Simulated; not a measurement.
Valence configurations of Mc (all share [Rn]). Method: non-relativistic Kohn-Sham, PBEsol, spin-polarised, spherical densities, point nucleus; open shells are filled with parallel spins first (spin-orbit coupling, left out, can overturn this in heavy ions); relativity is left out, which matters for an element this heavy; computed with a radial shooting solver on a logarithmic mesh with Libxc functionals. Energies are relative to 5f14 6d10 7s2 7p3; eigenvalues in eV for spin up.

| valence | E (eV) | moment (Bohr magnetons) | e(5f) | e(6d) | e(7p) | e(7s) |
|---|---|---|---|---|---|---|
| 5f14 6d10 7s2 7p3 | 0.000 | 3 | -141.68 | -28.178 | -5.104 | -10.732 |
| 5f14 6d9 7s2 7p4 | 25.661 | 3 | -147.13 | -32.433 | -5.885 | -12.074 |
| 5f14 6d9 7s1.5 7p4.5 | 28.735 | 3 | -147.63 | -32.914 | -6.097 | -12.371 |
| 5f14 6d10 7s1.5 7p3.5 | 2.869 | 3 | -142.22 | -28.704 | -5.338 | -11.060 |
| 5f14 6d8.5 7s2 7p4.5 | 39.377 | 3 | -149.82 | -34.501 | -6.243 | -12.698 |
| 5f14 6d10 7p5 | 12.642 | 1 | -143.87 | -30.150 | -5.628 | - |
| 5f13 6d8.5 7s2 7p5.5 | 189.45 | 3 | -163.70 | -39.891 | -6.936 | -13.949 |
| 5f13 6d9.5 7s2 7p4.5 | 158.51 | 3 | -158.32 | -35.775 | -6.259 | -12.762 |
| 5f13 6d10 7s2 7p4 | 143.95 | 3 | -155.60 | -33.673 | -5.901 | -12.136 |
| 5f14 6d8 7s2 7p5 | 53.679 | 3 | -152.48 | -36.539 | -6.587 | -13.299 |

A standard periodic table (an extrapolation for this element) lists [Rn] 5f14 6d10 7s2 7p3 as the ground configuration; this level of theory agrees among the configurations tried. The energies are those of spherical high-spin densities, not of single terms. Relativity is left out, which favours d and f over s occupation in heavy atoms.

Run times: 10 timed runs behind this took 0.29 to 0.32 s of wall time each (median 0.31 s), on one thread (processor not recorded).
